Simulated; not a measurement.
Program: an electronic-structure code.

input.yaml

```yaml
crystal:
  periodic: [false, false, false]
  atoms:
    - { symbol: Si, position_ang: [0.021266, -0.088865, 0.018975] }
    - { symbol: O, position_ang: [0.248539, -0.316519, 1.73905] }
    - { symbol: C, position_ang: [-1.042677, -0.377959, 2.413566] }
    - { symbol: H, position_ang: [-1.681078, -1.227112, 2.077621] }
    - { symbol: H, position_ang: [-0.844488, -0.516788, 3.494371] }
    - { symbol: H, position_ang: [-1.647716, 0.551151, 2.300106] }
    - { symbol: Si, position_ang: [2.135088, 0.046938, -0.774301] }
    - { symbol: H, position_ang: [2.902651, -1.134588, -0.448032] }
    - { symbol: H, position_ang: [2.116813, 0.17343, -2.215249] }
    - { symbol: H, position_ang: [2.832948, 1.196821, -0.242865] }
    - { symbol: Si, position_ang: [-1.128227, 1.824737, -0.415252] }
    - { symbol: H, position_ang: [-2.55299, 1.667972, -0.217244] }
    - { symbol: H, position_ang: [-0.687459, 2.923807, 0.415795] }
    - { symbol: H, position_ang: [-0.928308, 2.214504, -1.794338] }
    - { symbol: Si, position_ang: [-1.074152, -1.845781, -0.920729] }
    - { symbol: H, position_ang: [-2.445024, -1.948452, -0.468072] }
    - { symbol: H, position_ang: [-1.108933, -1.680092, -2.358374] }
    - { symbol: H, position_ang: [-0.421755, -3.107104, -0.641928] }
basis:
  gaussian: { orbitals: STO-3G }
hamiltonian:
  xc: r2scan
  dispersion: d4
md:
  timestep: 1.0
  n_steps: 25
  ensemble: nve
  temperature: 700.0
  initial_velocities: maxwell_boltzmann
  seed: 369085
  friction: 0.01
```

Launched with:

```bash
$ dft run input.yaml --threads 1 --pin off --max-ram 2048MiB --backend cpu --events-out ev --progress --plain --runs-dir out
```

Q: Does this input run?

A: The input was rejected before any iteration.

```
Error: invalid value for `md.friction`: only applies to ensemble: nvt_langevin or npt_langevin — drop it or switch ensemble
```

Cost: the r2SCAN-D4/STO-3G dynamics run behind this (18 atoms in its input) lasted 0.03 s of wall time on one thread of Arm Neoverse V1. The host was shared with other jobs. The program was a development build.
